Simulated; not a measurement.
Values are calculated unless marked as measured or tabulated.
Ionisation ladder of dysprosium, from Dy22+ to Dy43+. Each ion is in the ground configuration listed by NIST, and IE = E(next ion) - E(this ion). Code: a radial shooting solver on a logarithmic mesh with Libxc functionals. Model: scalar-relativistic Kohn-Sham, exchange-only LDA, spin-polarised, spherical densities, point nucleus; open shells are filled with parallel spins first (spin-orbit coupling, left out, can overturn this in heavy ions).

[
 {"species": "Dy22+", "configuration": "[Kr] 4d8", "E (hartree)": "-11948.0586", "IE, Delta-SCF (eV)": "744.66", "-e(HOMO) (eV)": "724.87", "HOMO": "4d down", "IE, NIST (eV)": "743", "kind": "theory", "error (eV)": "+1.7"},
 {"species": "Dy23+", "configuration": "[Kr] 4d7", "E (hartree)": "-11920.6928", "IE, Delta-SCF (eV)": "785.20", "-e(HOMO) (eV)": "765.19", "HOMO": "4d down", "IE, NIST (eV)": "786", "kind": "theory", "error (eV)": "-0.8"},
 {"species": "Dy24+", "configuration": "[Kr] 4d6", "E (hartree)": "-11891.8374", "IE, Delta-SCF (eV)": "826.14", "-e(HOMO) (eV)": "805.95", "HOMO": "4d down", "IE, NIST (eV)": "827", "kind": "theory", "error (eV)": "-0.9"},
 {"species": "Dy25+", "configuration": "[Kr] 4d5", "E (hartree)": "-11861.4774", "IE, Delta-SCF (eV)": "878.84", "-e(HOMO) (eV)": "857.89", "HOMO": "4d up", "IE, NIST (eV)": "872", "kind": "theory", "error (eV)": "+6.8"},
 {"species": "Dy26+", "configuration": "[Kr] 4d4", "E (hartree)": "-11829.1807", "IE, Delta-SCF (eV)": "921.80", "-e(HOMO) (eV)": "900.61", "HOMO": "4d up", "IE, NIST (eV)": "924", "kind": "theory", "error (eV)": "-2.2"},
 {"species": "Dy27+", "configuration": "[Kr] 4d3", "E (hartree)": "-11795.3052", "IE, Delta-SCF (eV)": "965.25", "-e(HOMO) (eV)": "943.83", "HOMO": "4d up", "IE, NIST (eV)": "969", "kind": "theory", "error (eV)": "-3.8"},
 {"species": "Dy28+", "configuration": "[Kr] 4d2", "E (hartree)": "-11759.8330", "IE, Delta-SCF (eV)": "1009.1", "-e(HOMO) (eV)": "987.51", "HOMO": "4d up", "IE, NIST (eV)": "1014", "kind": "theory", "error (eV)": "-4.9"},
 {"species": "Dy29+", "configuration": "[Kr] 4d1", "E (hartree)": "-11722.7478", "IE, Delta-SCF (eV)": "1053.4", "-e(HOMO) (eV)": "1031.6", "HOMO": "4d up", "IE, NIST (eV)": "1059", "kind": "theory", "error (eV)": "-5.6"},
 {"species": "Dy30+", "configuration": "[Kr]", "E (hartree)": "-11684.0353", "IE, Delta-SCF (eV)": "1245.9", "-e(HOMO) (eV)": "1224.1", "HOMO": "4p", "IE, NIST (eV)": "1232", "kind": "theory", "error (eV)": "+13.9"},
 {"species": "Dy31+", "configuration": "[Ar] 3d10 4s2 4p5", "E (hartree)": "-11638.2498", "IE, Delta-SCF (eV)": "1290.5", "-e(HOMO) (eV)": "1268.9", "HOMO": "4p down", "IE, NIST (eV)": "1275", "kind": "theory", "error (eV)": "+15.5"},
 {"species": "Dy32+", "configuration": "[Ar] 3d10 4s2 4p4", "E (hartree)": "-11590.8233", "IE, Delta-SCF (eV)": "1334.7", "-e(HOMO) (eV)": "1313.4", "HOMO": "4p down", "IE, NIST (eV)": "1325", "kind": "theory", "error (eV)": "+9.7"},
 {"species": "Dy33+", "configuration": "[Ar] 3d10 4s2 4p3", "E (hartree)": "-11541.7727", "IE, Delta-SCF (eV)": "1392.1", "-e(HOMO) (eV)": "1369.6", "HOMO": "4p up", "IE, NIST (eV)": "1371", "kind": "theory", "error (eV)": "+21.1"},
 {"species": "Dy34+", "configuration": "[Ar] 3d10 4s2 4p2", "E (hartree)": "-11490.6147", "IE, Delta-SCF (eV)": "1438.2", "-e(HOMO) (eV)": "1415.8", "HOMO": "4p up", "IE, NIST (eV)": "1468", "kind": "theory", "error (eV)": "-29.8"},
 {"species": "Dy35+", "configuration": "[Ar] 3d10 4s2 4p1", "E (hartree)": "-11437.7610", "IE, Delta-SCF (eV)": "1483.9", "-e(HOMO) (eV)": "1461.8", "HOMO": "4p up", "IE, NIST (eV)": "1520", "kind": "theory", "error (eV)": "-36.1"},
 {"species": "Dy36+", "configuration": "[Ar] 3d10 4s2", "E (hartree)": "-11383.2289", "IE, Delta-SCF (eV)": "1644.8", "-e(HOMO) (eV)": "1623.4", "HOMO": "4s", "IE, NIST (eV)": "1638", "kind": "theory", "error (eV)": "+6.8"},
 {"species": "Dy37+", "configuration": "[Ar] 3d10 4s1", "E (hartree)": "-11322.7851", "IE, Delta-SCF (eV)": "1697.0", "-e(HOMO) (eV)": "1675.4", "HOMO": "4s up", "IE, NIST (eV)": "1691.7", "kind": "semi-emp.", "error (eV)": "+5.3"},
 {"species": "Dy38+", "configuration": "[Ar] 3d10", "E (hartree)": "-11260.4225", "IE, Delta-SCF (eV)": "2894.5", "-e(HOMO) (eV)": "2842.3", "HOMO": "3d", "IE, NIST (eV)": "2882", "kind": "theory", "error (eV)": "+12.5"},
 {"species": "Dy39+", "configuration": "[Ar] 3d9", "E (hartree)": "-11154.0523", "IE, Delta-SCF (eV)": "3002.2", "-e(HOMO) (eV)": "2949.4", "HOMO": "3d down", "IE, NIST (eV)": "2987", "kind": "theory", "error (eV)": "+15.2"},
 {"species": "Dy40+", "configuration": "[Ar] 3d8", "E (hartree)": "-11043.7229", "IE, Delta-SCF (eV)": "3111.1", "-e(HOMO) (eV)": "3057.8", "HOMO": "3d down", "IE, NIST (eV)": "3098", "kind": "theory", "error (eV)": "+13.1"},
 {"species": "Dy41+", "configuration": "[Ar] 3d7", "E (hartree)": "-10929.3938", "IE, Delta-SCF (eV)": "3220.9", "-e(HOMO) (eV)": "3167.1", "HOMO": "3d down", "IE, NIST (eV)": "3217", "kind": "theory", "error (eV)": "+3.9"},
 {"species": "Dy42+", "configuration": "[Ar] 3d6", "E (hartree)": "-10811.0292", "IE, Delta-SCF (eV)": "3331.5", "-e(HOMO) (eV)": "3277.4", "HOMO": "3d down", "IE, NIST (eV)": "3331", "kind": "theory", "error (eV)": "+0.5"},
 {"species": "Dy43+", "configuration": "[Ar] 3d5", "E (hartree)": "-10688.6001", "IE, Delta-SCF (eV)": "3475.3", "-e(HOMO) (eV)": "3419.1", "HOMO": "3d up", "IE, NIST (eV)": "3445", "kind": "theory", "error (eV)": "+30.3"}
]

Reference values: NIST Atomic Spectra Database (exp. = measured, semi-emp. = semi-empirical, theory = theoretical value adopted there). The ionisation energy per charge of the ion left behind rises most, in proportion, at Dy38+ ([Ar] 3d10), from 44.657 to 74.217 eV. Open shells are spherical and high-spin; term and fine-structure splittings are not resolved. Spin-orbit splitting is averaged out at the scalar-relativistic level.

Cost: 23 timed runs behind this took 0.14 to 0.21 s of wall time each (median 0.18 s), on one thread (processor not recorded).
